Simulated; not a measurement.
# Which is lower?

The two ends of one reaction step of CH7BOSe, closed shell (PBE0-D4/def2-TZVP).

A:

B1  (-0.735, 0.286, -0.768)
O2  (0.232, 0.147, 0.551)
C3  (0.582, -1.179, 0.968)
H4  (-1.846, 0.370, -0.330)
H5  (-0.483, -0.673, -1.450)
H6  (1.010, 0.685, 0.321)
Se7  (-0.014, 1.937, -1.680)
H8  (1.192, -1.115, 1.869)
H9  (-0.354, -1.688, 1.187)
H10  (1.108, -1.703, 0.169)
H11  (-0.692, 2.932, -0.838)
(Å)

B:

B1  (-1.083, -0.010, 0.092)
O2  (-0.250, -0.402, 1.073)
C3  (0.610, -1.508, 0.913)
H4  (-1.764, 0.951, 0.311)
H5  (-1.199, -0.669, -0.909)
H6  (0.638, 2.799, -0.403)
Se7  (0.877, 1.890, -1.528)
H8  (0.511, -2.161, 1.782)
H9  (0.372, -2.069, 0.004)
H10  (1.643, -1.155, 0.856)
H11  (-0.354, 2.333, -2.191)
(Å)

Basis: def2-TZVPP; cores frozen in the correlated methods. Filled d shells of the heavier atoms are correlated. The def2 sets are not built for correlating such inner shells, so the correlated values are less sure here. B3LYP uses VWN-RPA correlation.

Which structure is lower at CCSD(T), and by how much? (Judge from chemistry; the value comes from the calculation.)

The calculation gives: B, by 0.146 eV (electronic energy, against the other). By their contacts, A is CH₇BOSe ([CH3][OH][BH2][SeH]) and B is a complex of CH₅BO ([BH2][O][CH3]) + H₂Se.

Do the other methods give the same order? (A judgement: the text doesn't fix the answer.)

The calculation gives: Not all: SPW92 gives the other order.

```json
{"method": "SPW92", "E(B) − E(A) (eV)": "0.148"}
{"method": "PBE-D4", "E(B) − E(A) (eV)": "-0.089"}
{"method": "BLYP-D4", "E(B) − E(A) (eV)": "-0.312"}
{"method": "r2SCAN-D4", "E(B) − E(A) (eV)": "-0.120"}
{"method": "B97M-V", "E(B) − E(A) (eV)": "-0.228"}
{"method": "PBE0-D4", "E(B) − E(A) (eV)": "-0.062"}
{"method": "B3LYP-D4", "E(B) − E(A) (eV)": "-0.272"}
{"method": "r2SCAN0-D4", "E(B) − E(A) (eV)": "-0.089"}
{"method": "BHLYP-D4", "E(B) − E(A) (eV)": "-0.264"}
{"method": "CAM-B3LYP-D4", "E(B) − E(A) (eV)": "-0.243"}
{"method": "wB97X-V", "E(B) − E(A) (eV)": "-0.162"}
{"method": "wB97M-V", "E(B) − E(A) (eV)": "-0.163"}
{"method": "B2PLYP", "E(B) − E(A) (eV)": "-0.232"}
{"method": "PBE-QIDH", "E(B) − E(A) (eV)": "-0.040"}
{"method": "RPA on PBE", "E(B) − E(A) (eV)": "-0.209"}
{"method": "HF", "E(B) − E(A) (eV)": "-0.506"}
{"method": "MP2", "E(B) − E(A) (eV)": "-0.064"}
{"method": "CCSD", "E(B) − E(A) (eV)": "-0.192"}
{"method": "CCSD(T)", "E(B) − E(A) (eV)": "-0.146"}
```

No T1 diagnostic of these runs exceeds 0.012.

Labels in which every atom is bracketed show which atoms are joined, not bond orders.

For scale, one of the runs: CCSD(T)/def2-TZVPP, 239 basis functions, launched by `dft run in.yaml --threads 8 --pin off --events-out ev --progress --plain --max-ram 19148MiB`. Hardware: 8 CPU threads of an Intel Xeon 6975P-C, shared host. Wall time 23 s; peak host memory 5.3 GiB.
